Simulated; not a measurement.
Born–Oppenheimer molecular dynamics of C₂H₈OSi₂ (13 atoms, charge 0, multiplicity 1). It starts from a relaxed structure.

The calculation used RKS PBE0/STO-3G.

```yaml
ensemble: NVT, Nosé–Hoover chain
time_step: 3 fs
steps_asked: 40
set_temperature: 100 K
thermostat: time constant 100 fs, chain length 3 (defaults)
seed: 40587
```

First frame:

```xyz
13
Properties=species:S:1:pos:R:3
C -1.950 -0.809 0.057
O -0.876 -0.399 0.952
C -0.011 0.504 0.213
Si 1.307 -0.103 -1.030
Si 1.731 0.837 0.884
H -2.563 0.048 -0.289
H -1.570 -1.336 -0.843
H -2.599 -1.501 0.622
H -0.542 1.413 -0.124
H 1.386 0.587 -2.296
H 1.461 -1.531 -1.163
H 2.093 2.226 1.029
H 2.154 0.029 2.002
```

**Question.** What does the run give?

**Answer.** All steps were run.

```
steps done                                               : 40
time covered                                             : 120 fs
mean temperature over the second half                    : 63 K
spread of the potential energy over the second half      : 4.1 meV per atom
mean potential energy of the second half above the start : 12.1 meV per atom
```

The conserved energy wandered by up to 14.0 meV per atom (net 6.4 meV per atom), which is poor conservation. The mean temperature of the second half is 37 % below the set value. A step of 3 fs is long for free X–H stretches (periods near 10 fs) and can bias their spread and the temperature. A run of 0.12 ps of so small a system gives no equilibrium averages. Limits of this set-up: minimal basis.

**Question.** What happens to the structure?

**Answer.** The same pairs are bonded in the first frame and the last. Pairs count as bonded within 1.25 times the sum of covalent radii (0.12 Å more for H–H). Another seed would give other details.

**Question.** How do temperature and energy run in time?

**Answer.** 
| time (fs) | T (K) | potential energy less start (eV) | conserved less start (meV/atom) |
| --- | --- | --- | --- |
| 0.0 | 100 | 0.000 | 0.00 |
| 6.0 | 38 | 0.232 | 11.05 |
| 12.0 | 59 | 0.115 | 4.31 |
| 18.0 | 57 | 0.121 | 4.55 |
| 24.0 | 40 | 0.238 | 11.69 |
| 30.0 | 59 | 0.083 | 1.62 |
| 36.0 | 35 | 0.172 | 5.84 |
| 42.0 | 59 | 0.086 | 1.69 |
| 48.0 | 59 | 0.186 | 9.19 |
| 54.0 | 57 | 0.127 | 4.23 |
| 60.0 | 55 | 0.130 | 4.05 |
| 66.0 | 49 | 0.210 | 9.36 |
| 72.0 | 63 | 0.086 | 1.12 |
| 78.0 | 67 | 0.140 | 5.37 |
| 84.0 | 66 | 0.099 | 1.90 |
| 90.0 | 67 | 0.260 | 13.99 |
| 96.0 | 71 | 0.142 | 4.96 |
| 102.0 | 58 | 0.181 | 6.26 |
| 108.0 | 41 | 0.252 | 9.69 |
| 114.0 | 70 | 0.123 | 2.58 |
| 120.0 | 79 | 0.164 | 6.44 |

Run time: 82 s on 1 thread of Intel(R) Xeon(R) Platinum 8488C (Sapphire Rapids), with other jobs on the host, peak memory 0.12 GiB.
